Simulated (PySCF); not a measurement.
# Spin-rotation constants: `C#CCC#CCNC(C)=O`, C8H9NO

Molfile (atoms numbered from 1):
```
C8H9NO
     RDKit          3D

 19 18  0  0  0  0  0  0  0  0999 V2000
   -3.2468    2.4677    0.6848 C   0  0  0  0  0  0  0  0  0  0  0  0
   -3.1805    1.2944    0.9073 C   0  0  0  0  0  0  0  0  0  0  0  0
   -3.0785   -0.1308    1.1698 C   0  0  0  0  0  0  0  0  0  0  0  0
   -1.8671   -0.6735    0.5771 C   0  0  0  0  0  0  0  0  0  0  0  0
   -0.8723   -1.1299    0.0889 C   0  0  0  0  0  0  0  0  0  0  0  0
    0.3458   -1.6353   -0.5183 C   0  0  0  0  0  0  0  0  0  0  0  0
    1.2618   -0.5598   -0.8440 N   0  0  0  0  0  0  0  0  0  0  0  0
    2.5035   -0.4770   -0.3101 C   0  0  0  0  0  0  0  0  0  0  0  0
    3.2648    0.7574   -0.7483 C   0  0  0  0  0  0  0  0  0  0  0  0
    2.9610   -1.3271    0.4217 O   0  0  0  0  0  0  0  0  0  0  0  0
   -3.3187    3.4975    0.5001 H   0  0  0  0  0  0  0  0  0  0  0  0
   -3.0636   -0.2986    2.2523 H   0  0  0  0  0  0  0  0  0  0  0  0
   -3.9511   -0.6419    0.7481 H   0  0  0  0  0  0  0  0  0  0  0  0
    0.8738   -2.2919    0.1814 H   0  0  0  0  0  0  0  0  0  0  0  0
    0.0958   -2.2029   -1.4249 H   0  0  0  0  0  0  0  0  0  0  0  0
    0.9035    0.1969   -1.4044 H   0  0  0  0  0  0  0  0  0  0  0  0
    3.4544    0.7114   -1.8186 H   0  0  0  0  0  0  0  0  0  0  0  0
    4.2131    0.7972   -0.2214 H   0  0  0  0  0  0  0  0  0  0  0  0
    2.6914    1.6554   -0.5310 H   0  0  0  0  0  0  0  0  0  0  0  0
  1  2  3  0
  2  3  1  0
  3  4  1  0
  4  5  3  0
  5  6  1  0
  6  7  1  0
  7  8  1  0
  8  9  1  0
  8 10  2  0
  1 11  1  0
  3 12  1  0
  3 13  1  0
  6 14  1  0
  6 15  1  0
  7 16  1  0
  9 17  1  0
  9 18  1  0
  9 19  1  0
M  END
```

The calculation used GIAO KT3/pcSseg-1 magnetisability, rotational g tensor and spin-rotation constants, non-relativistic, gas phase (PySCF). Geometry: GFN2-xTB.

Task: Give the nuclear spin-rotation constants along the inertial axes (H = +C I·J) beside the isotropic shieldings.

Result: Rotational constants 2.5175, 0.5201, 0.4579 GHz. A star marks the isotopologue with that one atom substituted, in its own axes.
| atom | isotope | Caa (kHz) | Cbb (kHz) | Ccc (kHz) | mean (kHz) | σ (ppm) |
| --- | --- | --- | --- | --- | --- | --- |
| N7 | 14N | 0.152 | 0.055 | 0.039 | 0.082 | 135.2 |
| H11 | 1H | -0.262 | 0.001 | -0.051 | -0.104 | 30.3 |
| H12 | 1H | -0.254 | -0.050 | 0.014 | -0.097 | 28.2 |
| H13 | 1H | -0.147 | -0.028 | -0.025 | -0.067 | 28.2 |
| H14 | 1H | -0.169 | -0.018 | -0.012 | -0.066 | 26.3 |
| H15 | 1H | -0.256 | -0.034 | 0.004 | -0.095 | 28.2 |
| H16 | 1H | -0.228 | -0.012 | -0.025 | -0.088 | 27.2 |
| H17 | 1H | -0.229 | -0.055 | 0.005 | -0.093 | 29.7 |
| H18 | 1H | -0.086 | -0.053 | -0.024 | -0.054 | 30.1 |
| H19 | 1H | -0.097 | -0.018 | -0.052 | -0.056 | 29.9 |
| C1 | 13C* | 0.714 | 0.035 | 0.134 | 0.294 | 120.6 |
| C2 | 13C* | 0.819 | 0.012 | 0.156 | 0.329 | 111.9 |
| C3 | 13C* | 0.345 | 0.070 | 0.066 | 0.160 | 170.2 |
| C4 | 13C* | 0.161 | 0.167 | 0.142 | 0.157 | 111.1 |
| C5 | 13C* | 0.140 | 0.172 | 0.147 | 0.153 | 108.8 |
| C6 | 13C* | 0.422 | 0.080 | 0.079 | 0.194 | 153.1 |
| C8 | 13C* | 0.922 | 0.206 | 0.133 | 0.420 | 30.4 |
| C9 | 13C* | 0.398 | 0.067 | 0.078 | 0.181 | 161.8 |
| O10 | 17O* | -0.905 | -0.225 | -0.148 | -0.426 | -56.1 |

For the geometry as given, no vibrational averaging.

The PySCF run behind this (19 atoms in its input) took 72 s (wall time) on one thread of Intel Xeon 6975P-C, with a peak memory of 0.8 GiB. The host was shared with other jobs.
